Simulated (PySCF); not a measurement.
C₂H₅NOSi, SMILES N#CC[SiH2]O. Heavy atoms are numbered as in [N:1]#[C:2][CH2:3][SiH2:4][OH:5]. Hydrogens are named by the atom that carries them.

Coordinates come from a B3LYP-D3(BJ)/def2-SVP optimisation. This is a generated structure with no PubChem entry under its InChIKey; it may be hypothetical. The values are those of a single conformer.

All values below come from r2SCAN/def2-TZVP in PySCF.

ESP charges are fitted to the potential on shells at 1.4 to 2.0 van der Waals radii. Atomic charges (e), one atom of each kind:

```
atom        Mulliken    IAO  Löwdin  meta-Löwdin  ESP fit
----------  --------  -----  ------  -----------  -------
N1             -0.08      …    0.04        -0.24    -0.45
C2             -0.17   0.14   -0.23         0.11     0.31
C3 (CH2)       -0.22      …   -0.34        -0.48    -0.34
Si4 (SiH2)      0.46      …    0.22         0.92     0.62
O5 (OH)        -0.54  -0.80   -0.13        -0.75    -0.67
H on C3         0.15   0.20    0.17         0.17     0.17
H on Si4       -0.04  -0.15   -0.04        -0.12    -0.12
H on O5         0.33      …    0.18         0.36     0.43
```

### Question
Some entries are withheld; supply them. (An estimate is asked for; the answer gives what the named calculation found.)

### Answer

- N1, IAO: -0.27
- C3 (CH2), IAO: -0.61
- Si4 (SiH2), IAO: 1.07
- H on O5, IAO: 0.38

### Question
Give the Mayer and Wiberg (Löwdin basis) orders of the bonds. (The exact figures need the calculation; the answer reports its results.)

### Answer

```json
[
 {"bond": "N1–C2", "Mayer": "3.01", "Wiberg": "3.31"},
 {"bond": "C2–C3", "Mayer": "1.00", "Wiberg": "1.39"},
 {"bond": "C3–Si4", "Mayer": "0.92", "Wiberg": "1.06"},
 {"bond": "Si4–O5", "Mayer": "1.17", "Wiberg": "1.69"}
]
```
